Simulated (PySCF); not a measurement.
## [Gd(HCOO)2]+ at several levels of theory

Computed with PySCF 2.14.0 (density fitting, no spin-orbit coupling) at the geometry relaxed with B3LYP:

```xyz
9
[Gd(HCOO)2]+ (singlet in the valence; each metal's 4f electrons, 7 of them, lie in its core potential, out of spins and levels)
Gd    0.0000    0.0000    0.0000
O     0.7796    0.7796    1.9882
O    -0.7796   -0.7796    1.9882
C     0.0000    0.0000    2.6314
H     0.0000    0.0000    3.7379
O     0.7796   -0.7796   -1.9882
O    -0.7796    0.7796   -1.9882
C     0.0000    0.0000   -2.6314
H     0.0000    0.0000   -3.7379
```

```tsv
level	basis	state	HOMO (eV)	gap (eV)	charge on Gd1 (e)	population of f-type functions on Gd1 (polarisation alone where 4f lies in the core)	dipole about the centre of mass (D)	largest force component (eV/Å)
B3LYP	Gd lcecp-1-SVP with ECP53, O def2-SVP, C def2-SVP, H def2-SVP	singlet	-13.60	6.19	1.46	0.07	0.00	0.01
BP86	the same	singlet	-12.37	4.60	1.36	0.07	0.00	0.56
B3LYP	Gd lcecp-1-TZVP with ECP53, O def2-TZVP, C def2-TZVP, H def2-TZVP	singlet	-13.54	6.21	1.74	0.08	0.00	0.40
PBE0	Gd def2-SVP with ECP28, O def2-SVP, C def2-SVP, H def2-SVP	octet	-13.73	3.63	1.50	6.98	0.00	1.05
```

In the lcecp rows the 4f levels are missing from HOMO and gap, and the state counts the valence alone.

HOMO and gap are taken over both spins. Charges are Mulliken's, which hang on the basis. The relaxation used the grid (50, 194), these runs (75, 302) or, all-electron (x2c bases, spin-free X2C Hamiltonian), (99, 590).

Task: A further run in the first row's basis gives HOMO (eV) -12.54, gap (eV) 5.60, charge on Gd1 (e) 1.64, population of f-type functions on Gd1 (polarisation alone where 4f lies in the core) 0.06, dipole about the centre of mass (D) 0.00, largest force component (eV/Å) 0.36. Which level was it?
A. M06-L
B. HF
C. TPSSh

Result: A. The others give HOMO -17.95 eV (HF); -13.02 eV (TPSSh).

In the first row's basis the gap widens with exact exchange: 4.6 to 5.6 eV for BP86, M06-L (none); 5.7 to 6.2 eV for TPSSh, B3LYP (a fixed share); 13.8 eV for Hartree–Fock (rising or full at long range).

A frequency check found unstable modes (2, the lowest at -28 cm⁻¹), so the relaxed geometry is a saddle point, or these are noise. An lcecp potential fixes the number of 4f electrons, so in runs with it no electron can move into or out of that shell.

Rows with open f shells in the valence may stand above their lowest state, and their gaps can end on f levels.

Time and hardware: 7 timed runs behind this (inputs of 9 atoms) took 4.5 to 64 s of wall time each (median 13 s), on 2 threads of Arm Neoverse V1. The hosts were shared with other jobs, which can slow a run.
